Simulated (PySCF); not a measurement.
Structure problem from calculated spectra and properties.

Elements present: C, H, N and P. Monoisotopic mass: 125.0394 u.

- Rotational structure: rotational constants A, B, C: 2.800, 1.578, 1.022 GHz [PBE0-D3(BJ)/def2-TZVP]
- NMR, other nuclei: isotropic shieldings of nuclei other than C and H, by class: -144 (1 N), 41 (1 P) ppm [GIAO B97-2/pcSseg-2]
- 13C NMR: chemical shifts (computed TMS as zero) by class: 184.4 (1 C), 164.2 (1 C), 146.8 (1 C), 137.0 (1 C), 23.9 (1 C), 22.1 (1 C) ppm [GIAO B97-2/pcSseg-2]
- 1H NMR: chemical shifts (computed TMS as zero) by class: 9.62 (1 H), 7.88 (1 H), 2.60 (3 H), 2.47 (3 H) ppm [GIAO B97-2/pcSseg-2]
- Dipole: 3.61 D [B97-2/pcSseg-2]

Electronic properties: PySCF, gas phase, density fitting. Levels stand in brackets. Isolated species at its PBE0-D3(BJ)/def2-TZVP geometry, gas phase. Each NMR value is the plain mean over a class of atoms that symmetry, rotation or inversion makes alike.

Problem. Which formula fits the mass and the elements?

Solution. C6H8NP (calculated 125.0394). No other formula that holds each of these elements comes within 0.0003 u with a fitting electron parity and a possible valence count.

Problem. Propose a structure and show how it fits.

Solution. Numbering: `[CH3:1][c:2]1[cH:3][n:4][p:5][c:6]([CH3:7])[cH:8]1`. 6 carbons fall into 6 classes; from least to most shielded: substituted aromatic carbon [C6] (184.4 ppm), aromatic CH next to a ring nitrogen [C3] (164.2 ppm), aromatic CH carbon [C8] (146.8 ppm), substituted aromatic carbon [C2] (137.0 ppm), benzylic-type carbon [C1] (23.9 ppm), benzylic-type carbon [C7] (22.1 ppm). Hydrogen classes from least to most shielded: 1 H on an aromatic CH next to a ring nitrogen, C3 (9.62 ppm), 1 H on an aromatic CH carbon, C8 (7.88 ppm), 3 H on a benzylic-type carbon, C7 (2.60 ppm), 3 H on a benzylic-type carbon, C1 (2.47 ppm, a mean of values up to 0.5 ppm apart in this geometry). The other shieldings belong to: -144 ppm, pyridine-type nitrogen [N4]; 41 ppm, phosphorus bonded to C and N [P5]. By its constants the optimised geometry is an asymmetric top. Structure: `Cc1cnpc(C)c1`. The assignments are read from this structure; whether some other isomer fits the data as well wasn't checked.

Wall-clock times with 16 atoms in the input: B97-2/pcSseg-2 NMR shielding, 2.5 min; PBE0-D3(BJ)/def2-TZVP geometry optimisation, 7.3 min. They ran on 2 threads of Intel Xeon at 2.5 GHz. The times give a sense of scale, and aren't a controlled comparison. The hosts were shared with other jobs, which can slow a run.
